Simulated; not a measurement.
Results of a calculation; reference values are marked as such.
All-electron atom: neutral thorium in [Rn] 6d2 7s2.

Level of theory: Dirac Kohn-Sham, Slater X-alpha with alpha = 1.015, spin-unpolarised, spherical densities, finite nucleus; open shells fill j = l - 1/2 first; Fermi nuclear charge, rms radius 5.7848 fm (a radial shooting solver on a logarithmic mesh with Libxc functionals).

Energy parts (hartree):
part                   energy
total             -26728.1105
kinetic            32322.6441
electron-nucleus  -68426.8067
Hartree            10045.8551
exchange            -669.8030

Orbitals (lengths in bohr, moments of r in powers of bohr):
orbital  occ.  eigenvalue (hartree)      <r>
1s1/2       2             -4046.929  0.01409
2s1/2       2             -752.7984  0.05832
2p1/2       2             -727.2382  0.04728
2p3/2       4             -599.7971  0.05723
3s1/2       2             -189.6665   0.1515
3p1/2       2             -177.6961   0.1423
3p3/2       4             -148.4031   0.1602
3d3/2       4             -128.7917   0.1382
3d5/2       6             -122.7471   0.1435
4s1/2       2             -48.20731   0.3296
4p1/2       2             -42.76093   0.3278
4p3/2       4             -35.16036   0.3635
4d3/2       4             -26.28876   0.3606
4d5/2       6             -24.87040   0.3714
4f5/2       6             -13.17675   0.3618
4f7/2       8             -12.80940   0.3672
5s1/2       2             -10.83120   0.6903
5p1/2       2              -8.72311   0.7186
5p3/2       4              -6.94920   0.7960
5d3/2       4              -3.81527   0.8936
5d5/2       6              -3.54874   0.9210
6s1/2       2              -1.83822    1.502
6p1/2       2              -1.21190    1.668
6p3/2       4              -0.89821    1.883
6d3/2       2              -0.18750    2.778
6d5/2       0              -0.16347    2.913
7s1/2       2              -0.19911    3.808

The highest occupied level is 6d3/2 at -5.102 eV. The electron density at the nucleus is 5.227e+06 e/bohr^3. For comparison, the ionisation energy in NIST's Atomic Spectra Database is 6.307 eV (measured). In exact Kohn-Sham theory the highest level is minus the ionisation energy, but local and semilocal functionals leave it too shallow, through self-interaction and a potential that decays too fast; potentials with the right tail come closer. The density falls to 0.001 e/bohr^3 at r = 5.22 bohr.

Beside tabulated values, note that spin-unpolarised runs miss the spin-polarisation part of the exchange energy of open shells.

Run time: the run behind this took 0.16 s of wall time on one thread (processor not recorded).
